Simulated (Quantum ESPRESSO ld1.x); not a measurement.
Species: Am V. Configuration: [Rn] 5f5.

Calculated with ld1.x of Quantum ESPRESSO 7.5: Dirac Kohn-Sham, relativistic LDA (MacDonald-Vosko exchange, VWN5 correlation), spin-unpolarised, spherical densities, point nucleus; open shells fill j = l - 1/2 first.

Energy parts (Ry):
| part | energy |
|---|---|
| total | -60853.26 |
| kinetic | 75736.37 |
| electron-nucleus | -158082.85 |
| Hartree | 22322.16 |
| exchange-correlation | -828.95 |

Orbitals (lengths in bohr, moments of r in powers of bohr; r(max) is where P^2 peaks):
[
 {"orbital": "1s1/2", "occ.": "2", "eigenvalue (Ry)": "-9141.31", "<1/r>": "129.9", "r(max)": "0.007688"},
 {"orbital": "2s1/2", "occ.": "2", "eigenvalue (Ry)": "-1732.29", "<1/r>": "33.05", "r(max)": "0.04639"},
 {"orbital": "2p1/2", "occ.": "2", "eigenvalue (Ry)": "-1672.06", "<1/r>": "32.87", "r(max)": "0.03284"},
 {"orbital": "2p3/2", "occ.": "4", "eigenvalue (Ry)": "-1346.79", "<1/r>": "23.57", "r(max)": "0.04214"},
 {"orbital": "3s1/2", "occ.": "2", "eigenvalue (Ry)": "-444.502", "<1/r>": "11.98", "r(max)": "0.1311"},
 {"orbital": "3p1/2", "occ.": "2", "eigenvalue (Ry)": "-417.215", "<1/r>": "11.86", "r(max)": "0.1211"},
 {"orbital": "3p3/2", "occ.": "4", "eigenvalue (Ry)": "-341.518", "<1/r>": "9.389", "r(max)": "0.1395"},
 {"orbital": "3d3/2", "occ.": "4", "eigenvalue (Ry)": "-299.096", "<1/r>": "9.301", "r(max)": "0.1069"},
 {"orbital": "3d5/2", "occ.": "6", "eigenvalue (Ry)": "-283.932", "<1/r>": "8.818", "r(max)": "0.1117"},
 {"orbital": "4s1/2", "occ.": "2", "eigenvalue (Ry)": "-117.698", "<1/r>": "5.142", "r(max)": "0.2910"},
 {"orbital": "4p1/2", "occ.": "2", "eigenvalue (Ry)": "-105.297", "<1/r>": "5.025", "r(max)": "0.2867"},
 {"orbital": "4p3/2", "occ.": "4", "eigenvalue (Ry)": "-85.2028", "<1/r>": "4.172", "r(max)": "0.3221"},
 {"orbital": "4d3/2", "occ.": "4", "eigenvalue (Ry)": "-65.6644", "<1/r>": "4.001", "r(max)": "0.3089"},
 {"orbital": "4d5/2", "occ.": "6", "eigenvalue (Ry)": "-61.9890", "<1/r>": "3.830", "r(max)": "0.3190"},
 {"orbital": "4f5/2", "occ.": "6", "eigenvalue (Ry)": "-36.1409", "<1/r>": "3.580", "r(max)": "0.2686"},
 {"orbital": "4f7/2", "occ.": "8", "eigenvalue (Ry)": "-35.1519", "<1/r>": "3.516", "r(max)": "0.2729"},
 {"orbital": "5s1/2", "occ.": "2", "eigenvalue (Ry)": "-28.9802", "<1/r>": "2.311", "r(max)": "0.5987"},
 {"orbital": "5p1/2", "occ.": "2", "eigenvalue (Ry)": "-24.0339", "<1/r>": "2.197", "r(max)": "0.6138"},
 {"orbital": "5p3/2", "occ.": "4", "eigenvalue (Ry)": "-19.0432", "<1/r>": "1.877", "r(max)": "0.6861"},
 {"orbital": "5d3/2", "occ.": "4", "eigenvalue (Ry)": "-11.8187", "<1/r>": "1.660", "r(max)": "0.7341"},
 {"orbital": "5d5/2", "occ.": "6", "eigenvalue (Ry)": "-11.0670", "<1/r>": "1.595", "r(max)": "0.7574"},
 {"orbital": "5f5/2", "occ.": "5", "eigenvalue (Ry)": "-3.32642", "<1/r>": "1.116", "r(max)": "0.9302"},
 {"orbital": "5f7/2", "occ.": "0", "eigenvalue (Ry)": "-3.22502", "<1/r>": "1.090", "r(max)": "0.9474"},
 {"orbital": "6s1/2", "occ.": "2", "eigenvalue (Ry)": "-6.73492", "<1/r>": "0.9903", "r(max)": "1.255"},
 {"orbital": "6p1/2", "occ.": "2", "eigenvalue (Ry)": "-5.22998", "<1/r>": "0.8894", "r(max)": "1.357"},
 {"orbital": "6p3/2", "occ.": "4", "eigenvalue (Ry)": "-4.33660", "<1/r>": "0.7629", "r(max)": "1.540"}
]

The highest occupied level is 5f5/2 at -45.258 eV. The density falls to 0.001 e/bohr^3 at r = 3.33 bohr.

Cost: the calculation behind this needed 1.1 s of wall time on one thread (processor not recorded).
